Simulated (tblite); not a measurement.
Computed values, GFN2-xTB/tblite, gas phase, harmonic and unscaled. The method is semi-empirical: single wavenumbers can be off by several per cent or more. Modes of hydrogen on silicon can be 10 to 20 % off. One conformer each. Thermal functions are those of the rigid rotor and harmonic oscillator, without mixing of conformers.

Problem. Order these by their ideal-gas entropy at 500 K and 1 bar, highest first (J/(mol K)).
A. `CCNN1CCCCC1`
B. `CO[C@@H]1C[C@]1(C(=O)Cl)C(F)(F)F`
C. `C(#N)C[Si@](C)(CC(F)=C)[SiH3]`
D. `CC[C@@H](C)N1CCCN1`
E. `C([C@H](C)/C(=N/NC)C)C`
F. `N#CC1=CC[C@H](CCl)C(F)=C1`

Solution. C (675.2), B (581.8), E (570.7), F (532.0), D (524.1), A (514.8).

```
                          SMILES  atoms  mass (u)  symmetry number  modes under 300 cm⁻¹  ZPE (kJ/mol)  S translation (J/(mol K))  S rotation  S vibration      S     Cp
     C=C(F)C[Si@](C)([SiH3])CC#N     22    173.05                1                    12         414.2                      183.9       136.1        355.3  675.2  308.9
CO[C@@H]1C[C@]1(C(=O)Cl)C(F)(F)F     18    202.00                1                     9         301.3                      185.8       136.2        259.7  581.8  264.4
            CC[C@H](C)/C(C)=N/NC     25    128.13                1                    11         583.9                      180.1       130.3        260.2  570.7  284.7
       N#CC1=CC[C@H](CCl)C(F)=C1     18    171.03                1                     7         337.6                      183.7       134.4        213.9  532.0  243.2
              CC[C@@H](C)N1CCCN1     25    128.13                1                     8         594.6                      180.1       127.9        216.0  524.1  274.8
                     CCNN1CCCCC1     25    128.13                1                     7         595.3                      180.1       128.8        205.9  514.8  271.8
```

Entropies and Cp are for 500 K and 1 bar.

Cost: 4 of the runs behind this (GFN2-xTB harmonic vibrations; inputs of 18 to 25 atoms) took 0.75 to 4.5 s of wall time each, on one thread of AMD EPYC or Arm Neoverse V2. The hosts were shared with other jobs.
